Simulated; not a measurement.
Results at the PBE0-D4/def2-TZVP geometry: size of the dipole moment (ωB97M-V/def2-TZVPP) 1.57 D; size of the dipole moment (B3LYP/def2-TZVPP) 1.57 D; HOMO energy (PBE/def2-TZVPP) -7.06 eV.

Each molecule was computed in one conformer, which needn't be the lowest.

(1) Which molecule gave them?
A. `FC[SiH2]CF`
B. `S=C=CBBr`
C. `CCC(C)S`
D. `SC1CO[SiH2]1`

## Answers

(1) A. The others give `S=C=CBBr`: 2.05, 2.00, -6.33; `SC1CO[SiH2]1`: 0.66, 0.67, -5.66; `CCC(C)S`: 1.65, 1.66, -5.49.

B3LYP here is the variant with VWN-RPA as its local correlation; programs differ in this.

Wall-clock times of runs on species here: PBE0-D4/def2-TZVP vibrational analysis (2 runs), 1.7 to 4.3 min each. They ran on 4 threads of Arm Neoverse V1 or Intel Xeon. Shared hosts; development build.
